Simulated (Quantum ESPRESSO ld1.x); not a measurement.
ld1.x (Quantum ESPRESSO 7.5) input

```
 &input
    zed=93.0,
    iswitch=1,
    rel=2,
    dft='SLA-NOC-PBX-NOGC',
    config='[Hg] 5f3 6p4 7s2',
    rel_dist='energy',
    verbosity='high',
    lsmall=.true.,
    prefix='ld1',
    max_out_wfc=37,
    file_charge='ld1.rho',
 /
```

Command: `OMP_NUM_THREADS=1 ld1.x < ld1.in > ld1.out`

Output (excerpt):

```
     Program LD1 v.7.5 starts

     --------------------------- All-electron run ----------------------------

     dirac relativistic calculation

     atomic number is 93.00
     dft =SLA-NOC-PBX-NOGC   lsd =0 sic =0 latt =0  beta=0.20 tr2=1.0E-14
     Exchange-correlation= SLA-NOC-PBX-NOGC
                           (   1   0   3   0   0   0   0)
     mesh =2143 r(mesh) =  99.82319 a.u. xmin = -8.00 dx = 0.00800
     1 Ry =  13.60569312 eV, c = 137.03599908

     n l j   nl                  e(Ry)          e(Ha)          e(eV)
     Spin orbit split results
     1 0 0.5 1S 1( 2.00)   -8745.419841583   -4372.709920792-118987.4985963
     2 0 0.5 2S 1( 2.00)   -1642.787355073    -821.393677537 -22351.2606195
     2 1 0.5 2P 1( 2.00)   -1584.259750055    -792.129875027 -21554.9519864
     2 1 1.5 2P 1( 4.00)   -1287.155520216    -643.577760108 -17512.6430096
     3 0 0.5 3S 1( 2.00)    -418.750458233    -209.375229117  -5697.3902298
     3 1 0.5 3P 1( 2.00)    -392.254004029    -196.127002015  -5336.8876051
     3 1 1.5 3P 1( 4.00)    -323.596835533    -161.798417766  -4402.7592398
     4 0 0.5 4S 1( 2.00)    -109.980281880     -54.990140940  -1496.3579648
     4 1 0.5 4P 1( 2.00)     -98.025605081     -49.012802541  -1333.7063009
     4 1 1.5 4P 1( 4.00)     -80.024159189     -40.012079595  -1088.7841524
     3 2 1.5 3D 1( 4.00)    -282.023092873    -141.011546437  -3837.1196552
     3 2 2.5 3D 1( 6.00)    -268.186547381    -134.093273690  -3648.8638634
     5 0 0.5 5S 1( 2.00)     -27.243333429     -13.621666714   -370.6644343
     5 1 0.5 5P 1( 2.00)     -22.567510340     -11.283755170   -307.0466202
     5 1 1.5 5P 1( 4.00)     -18.237610541      -9.118805270   -248.1353323
     4 2 1.5 4D 1( 4.00)     -61.101760594     -30.550880297   -831.3318039
     4 2 2.5 4D 1( 6.00)     -57.804438012     -28.902219006   -786.4694447
     6 0 0.5 6S 1( 2.00)      -6.807715643      -3.403857822    -92.6236899
     5 2 1.5 5D 1( 4.00)     -11.402597415      -5.701298707   -155.1402412
     5 2 2.5 5D 1( 6.00)     -10.754414311      -5.377207155   -146.3212608
     4 3 2.5 4F 1( 6.00)     -32.924429440     -16.462214720   -447.9596832
     4 3 3.5 4F 1( 8.00)     -32.056896391     -16.028448195   -436.1562948
     5 3 2.5 5F 1( 3.00)      -3.539521378      -1.769760689    -48.1576417
     5 3 3.5 5F 1( 0.00)      -3.454304605      -1.727152302    -46.9982084
     6 1 0.5 6P 1( 2.00)      -5.365547825      -2.682773912    -73.0019971
     6 1 1.5 6P 1( 2.00)      -4.535358677      -2.267679338    -61.7066984
     7 0 0.5 7S 1( 2.00)      -2.459778678      -1.229889339    -33.4669938
     Averaged results
     1 0     1S 1( 2.00)   -8745.419841583   -4372.709920792-118987.4985963
     2 0     2S 1( 2.00)   -1642.787355073    -821.393677537 -22351.2606195
     2 1     2P 1( 6.00)   -1386.190263496    -693.095131748 -18860.0793352
     3 0     3S 1( 2.00)    -418.750458233    -209.375229117  -5697.3902298
     3 1     3P 1( 6.00)    -346.482558365    -173.241279182  -4714.1353616
     4 0     4S 1( 2.00)    -109.980281880     -54.990140940  -1496.3579648
     4 1     4P 1( 6.00)     -86.024641153     -43.012320577  -1170.4248685
     3 2     3D 1(10.00)    -273.721165578    -136.860582789  -3724.1661801
     5 0     5S 1( 2.00)     -27.243333429     -13.621666714   -370.6644343
     5 1     5P 1( 6.00)     -19.680910474      -9.840455237   -267.7724283
     4 2     4D 1(10.00)     -59.123367045     -29.561683522   -804.4143884
     6 0     6S 1( 2.00)      -6.807715643      -3.403857822    -92.6236899
     5 2     5D 1(10.00)     -11.013687552      -5.506843776   -149.8488530
     4 3     4F 1(14.00)     -32.428696269     -16.214348134   -441.2148898
     5 3     5F 1( 3.00)      -3.490826079      -1.745413040    -47.4951084
     6 1     6P 1( 4.00)      -4.812088393      -2.406044196    -65.4717980
     7 0     7S 1( 2.00)      -2.459778678      -1.229889339    -33.4669938

     final scf error:  9.9E-15 reached in  30 iterations

     Etot =  -57738.531707 Ry,  -28869.265854 Ha, -785572.743783 eV

     Ekin =   71321.010786 Ry,   35660.505393 Ha,  970371.785977 eV
     Encl = -149273.779364 Ry,  -74636.889682 Ha,-2030973.233335 eV
     Eh   =   21176.225832 Ry,   10588.112916 Ha,  288117.230167 eV
     Exc  =    -961.988961 Ry,    -480.994481 Ha,  -13088.526593 eV
```

Run on one thread of a shared host, so times are rough (Intel(R) Xeon(R) Processor @ 2.60GHz): 0.82 s of CPU time, 0.85 s wall, 30 iterations on 2143 mesh points.
